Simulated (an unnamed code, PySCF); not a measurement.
Dimer: HF (SMILES F) (first 2 atoms) with C3H6O (SMILES CC(C)=O); geometry from B3LYP-D3(BJ)/def2-TZVP.
(charge 0, multiplicity 1):
| atom | x (Å) | y (Å) | z (Å) |
|---|---|---|---|
| F | 0.5477 | -0.2664 | 0.3699 |
| H | -0.0277 | -0.2993 | 1.1296 |
| C | 1.3221 | 0.0352 | 3.5542 |
| C | -0.1622 | -0.2076 | 3.5815 |
| C | -0.8264 | -0.2789 | 4.9288 |
| O | -0.8164 | -0.3404 | 2.5616 |
| H | 1.5133 | 1.0649 | 3.8705 |
| H | 1.8285 | -0.6143 | 4.2708 |
| H | 1.7240 | -0.1113 | 2.5548 |
| H | -1.9077 | -0.2961 | 4.8191 |
| H | -0.4988 | -1.1887 | 5.4398 |
| H | -0.5201 | 0.5624 | 5.5539 |

```json
[
 {"level": "HF/STO-3G (no counterpoise)", "interaction energy (meV)": "-229.2", "minus MP2/CBS(aug-cc-pVDZ, aug-cc-pVTZ) + ΔCCSD(T)/aug-cc-pVDZ": "251.7", "cost": "-"},
 {"level": "HF/6-31G*", "interaction energy (meV)": "-375.7", "minus MP2/CBS(aug-cc-pVDZ, aug-cc-pVTZ) + ΔCCSD(T)/aug-cc-pVDZ": "105.2", "cost": "-"},
 {"level": "HF/aug-cc-pVDZ", "interaction energy (meV)": "-423.4", "minus MP2/CBS(aug-cc-pVDZ, aug-cc-pVTZ) + ΔCCSD(T)/aug-cc-pVDZ": "57.5", "cost": "-"},
 {"level": "PBE/def2-TZVPPD", "interaction energy (meV)": "-506.5", "minus MP2/CBS(aug-cc-pVDZ, aug-cc-pVTZ) + ΔCCSD(T)/aug-cc-pVDZ": "-25.5", "cost": "×1"},
 {"level": "revPBE-D3(BJ)/def2-TZVPPD", "interaction energy (meV)": "-467.8", "minus MP2/CBS(aug-cc-pVDZ, aug-cc-pVTZ) + ΔCCSD(T)/aug-cc-pVDZ": "13.2", "cost": "×1"},
 {"level": "B3LYP/def2-TZVPPD", "interaction energy (meV)": "-483.7", "minus MP2/CBS(aug-cc-pVDZ, aug-cc-pVTZ) + ΔCCSD(T)/aug-cc-pVDZ": "-2.8", "cost": "×2"},
 {"level": "B3LYP-D3(BJ)/def2-TZVPPD", "interaction energy (meV)": "-537.8", "minus MP2/CBS(aug-cc-pVDZ, aug-cc-pVTZ) + ΔCCSD(T)/aug-cc-pVDZ": "-56.9", "cost": "×2"},
 {"level": "BHLYP-D3(BJ)/def2-TZVPPD", "interaction energy (meV)": "-568.7", "minus MP2/CBS(aug-cc-pVDZ, aug-cc-pVTZ) + ΔCCSD(T)/aug-cc-pVDZ": "-87.8", "cost": "×2"},
 {"level": "M06-2X/def2-TZVPPD", "interaction energy (meV)": "-531.7", "minus MP2/CBS(aug-cc-pVDZ, aug-cc-pVTZ) + ΔCCSD(T)/aug-cc-pVDZ": "-50.8", "cost": "-"},
 {"level": "wB97X-V/def2-TZVPPD", "interaction energy (meV)": "-523.7", "minus MP2/CBS(aug-cc-pVDZ, aug-cc-pVTZ) + ΔCCSD(T)/aug-cc-pVDZ": "-42.7", "cost": "×3"},
 {"level": "MP2/aug-cc-pVDZ", "interaction energy (meV)": "-429.1", "minus MP2/CBS(aug-cc-pVDZ, aug-cc-pVTZ) + ΔCCSD(T)/aug-cc-pVDZ": "51.9", "cost": "-"},
 {"level": "MP2/aug-cc-pVTZ", "interaction energy (meV)": "-464.8", "minus MP2/CBS(aug-cc-pVDZ, aug-cc-pVTZ) + ΔCCSD(T)/aug-cc-pVDZ": "16.1", "cost": "×2"},
 {"level": "CCSD/aug-cc-pVDZ", "interaction energy (meV)": "-420.9", "minus MP2/CBS(aug-cc-pVDZ, aug-cc-pVTZ) + ΔCCSD(T)/aug-cc-pVDZ": "60.0", "cost": "-"},
 {"level": "MP2/CBS(aug-cc-pVDZ, aug-cc-pVTZ) + ΔCCSD(T)/aug-cc-pVDZ", "interaction energy (meV)": "-480.9", "minus MP2/CBS(aug-cc-pVDZ, aug-cc-pVTZ) + ΔCCSD(T)/aug-cc-pVDZ": "0.0", "cost": "×30"}
]
```

 The comparison column counts from a level with limits of its own.

The rows run from -568.7 (BHLYP-D3(BJ)/def2-TZVPPD) to -229.2 meV (HF/STO-3G (no counterpoise)). From aug-cc-pVDZ to aug-cc-pVTZ MP2 changes by -35.7. The dispersion term adds -54.1 in B3LYP-D3(BJ). The 4 functionals in def2-TZVPPD without D3 or D4 span 48.0, from M06-2X to B3LYP.

Counterpoise-corrected where a basis set is named; no monomer relaxation. Rows marked so take none.

Frozen-core correlation. CBS: X⁻³ extrapolation of the correlation energy, Hartree–Fock from the larger set. Rows in 6-31G*, STO-3G carry no dispersion term and start afresh at each structure (6-31G* with six Cartesian d functions).

Run with the unnamed code (Gaussian orbitals); PySCF for 6-31G* rows, M06-2X, STO-3G rows, the dispersion terms. Each number belongs to the level named beside it.

Costs are rough ratios of core time to PBE/def2-TZVPPD (about 13 s over the structures, on one shared machine); a dash marks a level with no comparable run of its own.

The unnamed code is a quantum-chemistry and plane-wave program.
